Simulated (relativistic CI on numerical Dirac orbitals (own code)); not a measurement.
One change at a time: Md⁵⁵⁺

Base calculation: Dirac-Coulomb-Breit CI, separate exchange-only KLI orbitals for each configuration, model QED (radiative potential, 1s self-energy scaled to tabulated hydrogen-like ionisation energies), unscaled Slater integrals.

Configuration list (outside the closed core [Ar] 3d10): 4s²4p⁶4d¹⁰, 4s²4p⁶4d⁹4f, 4s²4p⁵4d¹⁰4f, 4s4p⁶4d¹⁰4f, 4s²4p⁶4d⁹5s, 4s²4p⁶4d⁹5p, 4s²4p⁶4d⁹5d, 4s²4p⁵4d¹⁰5s, 4p⁶4d¹⁰4f², 4p⁶4d⁹4f³, 4p⁵4d¹⁰4f³, 4p⁶4d⁹4f²5s, 4p⁶4d⁹4f²5p, 4p⁶4d⁹4f²5d. Double excitations out of closed p, d and f shells are left out; levels of such configurations are missing from the list, as are those of other unlisted configurations, and high levels can miss mixing partners. These lack a partner that the ground configuration has and come out too high: 4s²4p⁵4d¹⁰5s.

The lowest level and the first level of each name with at least 55 % of one term (blank where a level has no safe partner in the second run):

```csv
Level,Base (eV),Shift (eV)
4s²4p⁶4d¹⁰ ¹S0,0.00,0.00
4s²4p⁶4d⁹4f ³P°0,322.35,+0.22
4s²4p⁶4d⁹4f ³P°1,327.98,+0.22
4s²4p⁶4d⁹4f ³F°3,339.21,+0.22
4s²4p⁶4d⁹4f ³H°6,356.88,+0.22
4s²4p⁶4d⁹4f ³F°4,365.01,+0.22
4s²4p⁶4d⁹4f ³G°5,367.75,+0.22
4s²4p⁶4d⁹4f ³D°1,381.97,+0.22
4s²4p⁶4d⁹4f ³H°4,419.79,+0.22
4s²4p⁶4d⁹4f ³G°3,431.46,+0.22
4s²4p⁶4d⁹4f ¹P°1,472.88,+0.22
4s²4p⁵4d¹⁰4f ³D1,723.17,+0.44
4s²4p⁵4d¹⁰4f ³D2,731.35,+0.44
4s²4p⁵4d¹⁰4f ³G5,753.63,+0.44
4s²4p⁵4d¹⁰4f ³F4,763.98,+0.44
4s²4p⁵4d¹⁰4f ¹D2,765.85,+0.44
4s²4p⁶4d⁹5s ³D3,978.12,+1.81
4s²4p⁶4d⁹5s ¹D2,980.02,+1.81
4s²4p⁶4d⁹5s ³D1,1066.81,+1.81
4s²4p⁶4d⁹5s ³D2,1067.99,+1.81
4s²4p⁶4d⁹5p ³F°2,1158.57,+1.98
4s²4p⁵4d¹⁰4f ³G3,1197.36,+0.44
```

At this charge energies of transitions that change n are usually good to better than 1 %, and those within a shell (Δn = 0) to a few per cent.

(1) One thing was changed in a second run, which moved the levels as shown. Which?
A. configuration mixing switched off
B. QED terms removed
C. P86 correlation estimate
D. Breit term removed

## Answers

(1) C. P86 correlation estimate. A correlation estimate moves all levels of a configuration together before mixing; mixed levels move by a weighted share.

LS names give the leading component of a level, which can be under half, so a name can repeat, a term be missing and a line seem to break the LS rules.

Two timed runs behind this took 2 s of wall time each, on one thread of Arm Neoverse V2. The hosts were shared, so the times are rough.
